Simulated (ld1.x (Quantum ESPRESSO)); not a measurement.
Building the TM potential for Gd (PBEsol, scalar-relativistic).

ld1.x (Quantum ESPRESSO) 7.5 was run on this input:

```
&input
   title='Gd', zed=64., rel=1, dft='PBESOL', iswitch=3,
   config='[Xe] 4f7 5d1 6s2 6p0',
   nld=4, rlderiv=4.20, eminld=-3.0, emaxld=5.0, deld=0.02
 /
 &inputp
   pseudotype=2, tm=.true., lloc=0,
   nlcc=.true., rcore=1.15,
   file_pseudopw='Gd.UPF', file_wfcaegen='ae.wfc', file_wfcncgen='nc.wfc', file_beta='beta', file_chi='chi'
 /
4
6P  2  1   0.00   0.00  3.85  3.85  0.0
5D  3  2   1.00   0.00  3.35  3.35  0.0
4F  4  3   7.00   0.00  1.35  1.35  0.0
6S  1  0   2.00   0.00  3.20  3.20  0.0
 &test
   configts(1)='4f7 5d1 6s2 6p0'
 /
```

Command:

```bash
ld1.x < Gd.in > Gd.out
```

Resulting log (shortened: banner, matrices, multipoles, cross overlaps and the repeated all-electron block are left out):

```
Program LD1 v.7.5
     --------------------------- All-electron run ----------------------------

     Gd
     scalar relativistic calculation

     atomic number is 64.00
     dft =PBESOL   lsd =0 sic =0 latt =0  beta=0.20 tr2=1.0E-14
     Exchange-correlation= PBESOL
                           (   1   4  10   8   0   0   0)
     mesh =1263 r(mesh) = 101.10069 a.u. xmin = -7.00 dx = 0.01250
     1 Ry =  13.60569312 eV, c = 137.03599908

     n l     nl                  e(Ry)          e(Ha)          e(eV)
     1 0     1S 1( 2.00)     -3681.1082     -1840.5541    -50084.0283
     2 0     2S 1( 2.00)      -607.8238      -303.9119     -8269.8645
     2 1     2P 1( 6.00)      -540.9448      -270.4724     -7359.9289
     3 0     3S 1( 2.00)      -134.7338       -67.3669     -1833.1461
     3 1     3P 1( 6.00)      -114.0191       -57.0095     -1551.3088
     4 0     4S 1( 2.00)       -27.1206       -13.5603      -368.9943
     4 1     4P 1( 6.00)       -20.2917       -10.1458      -276.0820
     3 2     3D 1(10.00)       -86.6671       -43.3336     -1179.1664
     5 0     5S 1( 2.00)        -3.6577        -1.8288       -49.7655
     5 1     5P 1( 6.00)        -2.0047        -1.0023       -27.2750
     4 2     4D 1(10.00)       -10.8480        -5.4240      -147.5952
     4 3     4F 1( 7.00)        -0.6418        -0.3209        -8.7323
     5 2     5D 1( 1.00)        -0.1878        -0.0939        -2.5545
     6 0     6S 1( 2.00)        -0.3049        -0.1525        -4.1484
     6 1     6P 1( 0.00)        -0.0966        -0.0483        -1.3144

     final scf error:  9.2E-15 reached in  33 iterations

     Etot =  -22534.555288 Ry,  -11267.277644 Ha, -306598.243909 eV

     Ekin =   24197.859601 Ry,   12098.929801 Ha,  329228.651965 eV
     Encl =  -54979.479472 Ry,  -27489.739736 Ha, -748033.925757 eV
     Eh   =    8736.374038 Ry,    4368.187019 Ha,  118864.424166 eV
     Exc  =    -489.309455 Ry,    -244.654727 Ha,   -6657.394283 eV

     normalization and overlap integrals

     s(1S/1S) =  1.000000  <r> =   0.0219  <r2> =    0.0007  r(max) =   0.0140
     s(2S/2S) =  1.000000  <r> =   0.0933  <r2> =    0.0103  r(max) =   0.0794
     s(2P/2P) =  1.000000  <r> =   0.0824  <r2> =    0.0083  r(max) =   0.0642
     s(3S/3S) =  1.000000  <r> =   0.2445  <r2> =    0.0683  r(max) =   0.2239
     s(3P/3P) =  1.000000  <r> =   0.2431  <r2> =    0.0685  r(max) =   0.2212
     s(4S/4S) =  1.000000  <r> =   0.5529  <r2> =    0.3451  r(max) =   0.5174
     s(4P/4P) =  1.000000  <r> =   0.5853  <r2> =    0.3896  r(max) =   0.5372
     s(3D/3D) =  1.000000  <r> =   0.2212  <r2> =    0.0575  r(max) =   0.1811
     s(5S/5S) =  1.000000  <r> =   1.3320  <r2> =    1.9961  r(max) =   1.1956
     s(5P/5P) =  1.000000  <r> =   1.5610  <r2> =    2.7705  r(max) =   1.3547
     s(4D/4D) =  1.000000  <r> =   0.6361  <r2> =    0.4694  r(max) =   0.5577
     s(4F/4F) =  1.000000  <r> =   0.8660  <r2> =    0.9897  r(max) =   0.5647
     s(5D/5D) =  1.000000  <r> =   2.8391  <r2> =    9.9858  r(max) =   1.9711
     s(6S/6S) =  1.000000  <r> =   3.9712  <r2> =   17.9125  r(max) =   3.3741
     s(6P/6P) =  1.000000  <r> =   5.5753  <r2> =   35.9320  r(max) =   4.5545

     ------------------------ End of All-electron run ------------------------

     --------------------- Generating NC pseudopotential ---------------------

      Generating local pot.: lloc=0, matching radius rcloc =   3.2000

      Computing core charge for nlcc:

       r > 1.15 : true rho core
       r < 1.15 : rho core = a sin(br)/r    a=  10.09  b=   1.95

      Integrated core pseudo-charge :  12.25

      Wfc   6P  rcut= 3.823  Using Troullier-Martins method

      Wfc   5D  rcut= 3.374  Using Troullier-Martins method

      Wfc   4F  rcut= 1.338  Using Troullier-Martins method

     ------------------- End of pseudopotential generation -------------------

     Computing logarithmic derivative in   4.19917

       Warning: n=4, l=3 expected 0 nodes, found 1
       Setting wfc to zero for this iteration
       (This warning will only be printed once per wavefunction)

     Computing logarithmic derivative in   4.19917
     Computing the partial wave expansion
       no projector for channel:   0
     R is outside the sphere for l=    1 j= 0.00
     R is outside the sphere for l=    2 j= 0.00
     R is outside the sphere for l=    3 j= 0.00

     ---------------------- Testing the pseudopotential ----------------------

     Gd
     scalar relativistic calculation

     atomic number is 64.00   valence charge is 10.00
     dft =PBESOL   lsd =0 sic =0 latt =0  beta=0.20 tr2=1.0E-14
     mesh =1263 r(mesh) = 101.10069 xmin = -7.00 dx = 0.01250

     n l     nl             e AE (Ry)        e PS (Ry)    De AE-PS (Ry)
     4 3     4F   1( 7.00)       -0.64181       -0.64181       -0.00000
     3 2     5D   1( 1.00)       -0.18776       -0.18776       -0.00000
     1 0     6S   1( 2.00)       -0.30490       -0.30490        0.00000
     2 1     6P   1( 0.00)       -0.09660       -0.09660       -0.00000

     eps = 6.8E-15  iter = 11

     Etot =  -22534.555288 Ry,  -11267.277644 Ha, -306598.243909 eV
     Etotps =   -84.802536 Ry,     -42.401268 Ha,   -1153.797275 eV

     Ekin =     202.611529 Ry,     101.305764 Ha,    2756.670281 eV
     Encl =    -102.929798 Ry,     -51.464899 Ha,   -1400.431245 eV
     Ehrt =      66.069615 Ry,      33.034807 Ha,     898.922903 eV
     Ecxc =     -32.684756 Ry,     -16.342378 Ha,    -444.698759 eV
     (Ecc =     -15.330874 Ry,      -7.665437 Ha,    -208.587173 eV)
     Epseu=    -217.869125 Ry,    -108.934562 Ha,   -2964.260455 eV

     ---------------------- End of pseudopotential test ----------------------
```

Generation and configuration tests took about 2.5 s on one core of a shared server CPU.

Transferability test of the new file with ld1.x, input:

```
&input
   title='Gd', zed=64., rel=1, dft='PBESOL', iswitch=2,
   config='[Xe] 4f7 5d1 6s2 6p0'
 /
 &test
   file_pseudo='Gd.UPF', nconf=8,
   configts(1)='4f7 5d1 6s2 6p0',
   configts(2)='4f7 5d1 6s1 6p0',
   configts(3)='4f7 5d1 6s0 6p0',
   configts(4)='4f7 5d0 6s0 6p0',
   configts(5)='4f7 5d1 6s1 6p1',
   configts(6)='4f8 5d0 6s1 6p0',
   configts(7)='4f6 5d0 6s0 6p0',
   configts(8)='4f7 5d2 6s0 6p0'
 /
```

```bash
ld1.x < Gd.test.in > Gd.test.out
```

Pseudopotential blocks of its output, shortened (energy terms left out; the distinct warnings before each block abridged to one line each):

```
     Warning: n=4, l=3 expected 0 nodes, found 1
     ---------------------- Testing the pseudopotential ----------------------

     n l     nl             e AE (Ry)        e PS (Ry)    De AE-PS (Ry)
     4 3     4F   1( 7.00)       -0.64181       -0.64181       -0.00000
     3 2     5D   1( 1.00)       -0.18776       -0.18776       -0.00000
     1 0     6S   1( 2.00)       -0.30490       -0.30490        0.00000
     2 1     6P   1( 0.00)       -0.09660       -0.09660       -0.00000

     eps = 9.5E-15  iter = 10

     Etot =  -22534.555288 Ry,  -11267.277644 Ha, -306598.243910 eV
     Etotps =   -84.802536 Ry,     -42.401268 Ha,   -1153.797275 eV

     ---------------------- End of pseudopotential test ----------------------

          ---------------------- Testing the pseudopotential ----------------------

     n l     nl             e AE (Ry)        e PS (Ry)    De AE-PS (Ry)
     4 3     4F   1( 7.00)       -1.10870       -1.10366       -0.00504  !
     3 2     5D   1( 1.00)       -0.61987       -0.62040        0.00052
     1 0     6S   1( 1.00)       -0.68328       -0.68441        0.00113
     2 1     6P   1( 0.00)       -0.41955       -0.42024        0.00069

     eps = 4.2E-15  iter =  9

     Etot =  -22534.064788 Ry,  -11267.032394 Ha, -306591.570324 eV
     Etotps =   -84.311516 Ry,     -42.155758 Ha,   -1147.116614 eV
     dEtot_ae =       0.490500 Ry
     dEtot_ps =       0.491020 Ry,   Delta E=      -0.000520 Ry

     ---------------------- End of pseudopotential test ----------------------

          ---------------------- Testing the pseudopotential ----------------------

     n l     nl             e AE (Ry)        e PS (Ry)    De AE-PS (Ry)
     4 3     4F   1( 7.00)       -1.65336       -1.65152       -0.00184
     3 2     5D   1( 1.00)       -1.11266       -1.11912        0.00646  !
     1 0     6S   1( 0.00)       -1.09309       -1.10040        0.00731  !
     2 1     6P   1( 0.00)       -0.77495       -0.78111        0.00616  !

     eps = 6.6E-15  iter =  9

     Etot =  -22533.179447 Ry,  -11266.589724 Ha, -306579.524642 eV
     Etotps =   -83.422361 Ry,     -41.711180 Ha,   -1135.019041 eV
     dEtot_ae =       1.375841 Ry
     dEtot_ps =       1.380175 Ry,   Delta E=      -0.004334 Ry

     ---------------------- End of pseudopotential test ----------------------

          ---------------------- Testing the pseudopotential ----------------------

     n l     nl             e AE (Ry)        e PS (Ry)    De AE-PS (Ry)
     4 3     4F   1( 7.00)       -2.48022       -2.54495        0.06473  !
     3 2     5D   1( 0.00)       -1.81129       -1.84118        0.02990  !
     1 0     6S   1( 0.00)       -1.64208       -1.66807        0.02600  !
     2 1     6P   1( 0.00)       -1.24755       -1.27250        0.02495  !

     eps = 1.0E-17  iter =  7

     Etot =  -22531.724731 Ry,  -11265.862365 Ha, -306559.732218 eV
     Etotps =   -81.949891 Ry,     -40.974945 Ha,   -1114.985064 eV
     dEtot_ae =       2.830557 Ry
     dEtot_ps =       2.852645 Ry,   Delta E=      -0.022088 Ry

     ---------------------- End of pseudopotential test ----------------------

          ---------------------- Testing the pseudopotential ----------------------

     n l     nl             e AE (Ry)        e PS (Ry)    De AE-PS (Ry)
     4 3     4F   1( 7.00)       -0.73748       -0.74054        0.00306
     3 2     5D   1( 1.00)       -0.26261       -0.26461        0.00200
     1 0     6S   1( 1.00)       -0.35865       -0.35924        0.00059
     2 1     6P   1( 1.00)       -0.14083       -0.14049       -0.00034

     eps = 5.9E-15  iter = 11

     Etot =  -22534.342241 Ry,  -11267.171120 Ha, -306595.345254 eV
     Etotps =   -84.589002 Ry,     -42.294501 Ha,   -1150.892004 eV
     dEtot_ae =       0.213047 Ry
     dEtot_ps =       0.213534 Ry,   Delta E=      -0.000486 Ry

     ---------------------- End of pseudopotential test ----------------------

          ---------------------- Testing the pseudopotential ----------------------

     n l     nl             e AE (Ry)        e PS (Ry)    De AE-PS (Ry)
     4 3     4F   1( 8.00)       -0.67787       -0.46227       -0.21560  !
     3 2     5D   1( 0.00)       -0.51891       -0.50193       -0.01698  !
     1 0     6S   1( 1.00)       -0.63398       -0.64291        0.00894  !
     2 1     6P   1( 0.00)       -0.39200       -0.40180        0.00979  !

     eps = 6.8E-15  iter = 14

     Etot =  -22534.385284 Ry,  -11267.192642 Ha, -306595.930891 eV
     Etotps =   -84.517266 Ry,     -42.258633 Ha,   -1149.915985 eV
     dEtot_ae =       0.170004 Ry
     dEtot_ps =       0.285270 Ry,   Delta E=      -0.115266 Ry

     ---------------------- End of pseudopotential test ----------------------

          Warning: n=3, l=2 expected 0 nodes, found 1
     ---------------------- Testing the pseudopotential ----------------------

     n l     nl             e AE (Ry)        e PS (Ry)    De AE-PS (Ry)
     4 3     4F   1( 6.00)       -3.94315       -4.36948        0.42632  !
     3 2     5D   1( 0.00)       -2.74289       -2.84703        0.10414  !
     1 0     6S   1( 0.00)       -2.33563       -2.41456        0.07893  !
     2 1     6P   1( 0.00)       -1.85877       -1.92273        0.06396  !

     eps = 2.3E-17  iter =  7

     Etot =  -22528.524645 Ry,  -11264.262322 Ha, -306516.192830 eV
     Etotps =   -78.506429 Ry,     -39.253214 Ha,   -1068.134379 eV
     dEtot_ae =       6.030643 Ry
     dEtot_ps =       6.296107 Ry,   Delta E=      -0.265464 Ry

     ---------------------- End of pseudopotential test ----------------------

          ---------------------- Testing the pseudopotential ----------------------

     n l     nl             e AE (Ry)        e PS (Ry)    De AE-PS (Ry)
     4 3     4F   1( 7.00)       -0.95719       -0.91464       -0.04254  !
     3 2     5D   1( 2.00)       -0.52009       -0.51509       -0.00500
     1 0     6S   1( 0.00)       -0.61555       -0.61804        0.00249
     2 1     6P   1( 0.00)       -0.37041       -0.37421        0.00380

     eps = 1.6E-15  iter =  9

     Etot =  -22533.984874 Ry,  -11266.992437 Ha, -306590.483034 eV
     Etotps =   -84.227176 Ry,     -42.113588 Ha,   -1145.969106 eV
     dEtot_ae =       0.570414 Ry
     dEtot_ps =       0.575360 Ry,   Delta E=      -0.004946 Ry

     ---------------------- End of pseudopotential test ----------------------
```
